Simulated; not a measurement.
F2+, configuration [He] 2s2 2p3 (the NIST ground configuration). Method: non-relativistic Kohn-Sham, PBE, spin-polarised, spherical densities, point nucleus; open shells are filled with parallel spins first; computed with a radial shooting solver on a logarithmic mesh with Libxc functionals.

Local quantities along the radius. ELF = 1/(1 + alpha^2) is the electron localisation function; alpha = (tau - tau_W)/tau_unif compares the Pauli kinetic energy density with that of the uniform gas (summed over spins); 4 pi r^2 rho is in e/bohr; r v_xc is r times the local exchange-correlation potential of spin up (hartree bohr).

r (bohr)	ELF	alpha	4 pi r^2 rho	r v_xc
0.006176	1.000	0.003467	0.1948	-0.07730
0.006853	1.000	0.003524	0.2369	-0.08216
0.007543	1.000	0.003584	0.2835	-0.08707
0.00837	1.000	0.003657	0.3439	-0.09290
0.009287	1.000	0.003740	0.4164	-0.09930
0.01031	1.000	0.003834	0.5034	-0.1063
0.01134	1.000	0.003933	0.5986	-0.1134
0.01259	1.000	0.004054	0.7207	-0.1217
0.01397	1.000	0.004194	0.8656	-0.1308
0.0155	1.000	0.004355	1.037	-0.1408
0.01706	1.000	0.004526	1.221	-0.1507
0.01893	1.000	0.004740	1.454	-0.1623
0.021	1.000	0.004991	1.724	-0.1749
0.0233	1.000	0.005285	2.037	-0.1885
0.02565	1.000	0.005603	2.366	-0.2019
0.02846	1.000	0.006011	2.770	-0.2175
0.03158	1.000	0.006500	3.224	-0.2341
0.03505	1.000	0.007091	3.730	-0.2518
0.03858	1.000	0.007752	4.243	-0.2690
0.0428	1.000	0.008629	4.842	-0.2885
0.0475	1.000	0.009721	5.482	-0.3088
0.0527	1.000	0.01110	6.150	-0.3298
0.05848	1.000	0.01287	6.831	-0.3513
0.06437	1.000	0.01497	7.452	-0.3714
0.07142	1.000	0.01796	8.094	-0.3932
0.07925	1.000	0.02198	8.674	-0.4146
0.08794	0.999	0.02751	9.160	-0.4352
0.0968	0.999	0.03460	9.495	-0.4531
0.1074	0.998	0.04551	9.706	-0.4708
0.1192	0.996	0.06161	9.732	-0.4861
0.1322	0.993	0.08602	9.556	-0.4986
0.1456	0.986	0.1204	9.212	-0.5073
0.1615	0.969	0.1787	8.655	-0.5134
0.1792	0.931	0.2732	7.939	-0.5163
0.1989	0.846	0.4270	7.115	-0.5165
0.2189	0.703	0.6502	6.319	-0.5150
0.2429	0.494	1.011	5.489	-0.5116
0.2695	0.310	1.493	4.769	-0.5049
0.2991	0.201	1.994	4.226	-0.4942
0.3292	0.161	2.283	3.923	-0.4893
0.3653	0.167	2.233	3.825	-0.5116
0.4053	0.227	1.843	3.949	-0.5709
0.4497	0.357	1.343	4.247	-0.6406
0.499	0.535	0.9325	4.638	-0.6993
0.5493	0.684	0.6797	5.003	-0.7467
0.6095	0.791	0.5144	5.313	-0.7923
0.6763	0.849	0.4210	5.456	-0.8291
0.7504	0.879	0.3706	5.380	-0.8543
0.826	0.892	0.3480	5.103	-0.8657
0.9166	0.895	0.3423	4.599	-0.8636
1.017	0.889	0.3535	3.936	-0.8453
1.128	0.872	0.3823	3.188	-0.8092
1.242	0.845	0.4283	2.491	-0.7600
1.378	0.796	0.5070	1.796	-0.6926
1.529	0.716	0.6303	1.212	-0.6198
1.697	0.595	0.8248	0.7621	-0.5559
1.868	0.449	1.109	0.4642	-0.5141
2.073	0.278	1.613	0.2506	-0.4837
2.3	0.138	2.495	0.1235	-0.4514
2.552	0.056	4.125	0.05501	-0.4007
2.809	0.020	6.994	0.02361	-0.3367
3.117	0.006	13.37	0.008389	-0.2598
3.459	0.001	27.82	0.002606	-0.1874

On this mesh the ELF has minima near r = 0.33 bohr, which separate the shells, and maxima near 0.92 (0.90).

Cost: the run behind this took 0.11 s of wall time on one thread (processor not recorded).
